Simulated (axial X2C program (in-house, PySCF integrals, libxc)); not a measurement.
What spin–orbit coupling does to McO⁻ in a model world with the speed of light multiplied by 2

Calculated with an axial X2C code built on PySCF integrals. Spin-free means the one-electron spin-free X2C Hamiltonian; two-component (2c) means X2C with spin–orbit coupling and atomic mean-field two-electron Coulomb and Gaunt terms, so the difference of the two also holds small scalar two-electron terms; the speed of light was multiplied by 2, so these are model numbers, not those of the real molecule. Basis: Mc dyall-av2z [12s13p11d6f], O dyall-av2z [6s6p2d] (cores contracted in-house); Gaussian nuclei, density fitting, unrestricted open shells. Masses: Mc 290 u (mass number), O 15.995 u.

Spin-free state: M_S = 1, Λ = 0 (beyond evenly filled blocks: π+α, π-α); fragments Mc + O-.

```tsv
level	Re (Å)	ωe (cm⁻¹)	De (eV)	μ (D)
r2SCAN	2.104	630.1	3.951	-3.98
```

Dipoles are positive if O is the positive end and refer to the centre of mass.

Two-component determinant lowest at the distance of the search:

Ω = 1 (⟨Sz⟩ = 1.00, ⟨Lz⟩ = 0.00 at r2SCAN); fragments Mc + O-.

```tsv
level	Re (Å)	ωe (cm⁻¹)	De (eV)	μ (D)
r2SCAN	2.106	627.0	3.881	-3.97
```

(1) From the two tables, how do the constants change at the r2SCAN level (2c against spin-free)?

The state is one determinant whose occupation by symmetry is held fixed; it was picked as the lowest of a PBE0 search that is not exhaustive. De is counted from the lowest determinant-based energies of the atoms at the same level, without counterpoise correction. Density functionals use the spin component along the axis (collinear). A 2c atom that is not at its ground J level misses part of its spin–orbit lowering, and De is too large by that part (0.04 eV or less for light atoms). This holds for r2SCAN. Other states lie close and PBE0, whose exact exchange favours high spin, may order them wrongly; the determinant shown need not be the ground state. The nearest other spin-free determinant of the search, M_S = 0, Λ = 2, lies 0.54 eV up at the distance of the search. Without a current term, density functionals place determinants with orbital angular momentum somewhat too high. With several unpaired electrons one determinant need not be a pure state. Open-shell Ω = 0 determinants with evenly filled partner blocks cannot be reached by this program, so the Ω shown need not be the lowest component. This is the Ω = 1 component of a π² triplet; the 0⁺ component is not one determinant and can lie lowest. The highest occupied level of some functionals is positive through self-interaction error; at Hartree–Fock it is bound.

## Answers

(1) At the r2SCAN level Re rises by 0.002 Å and ωe goes down by 3.1 cm⁻¹; De is not compared, since the atomic limits differ or miss part of their spin–orbit lowering.

Timing: of two timed runs behind this (inputs of 2 atoms), the shorter took 7 s of wall time and the longer 7.1 s, on one thread of Arm Neoverse V1. The hosts were shared, so the times are rough.
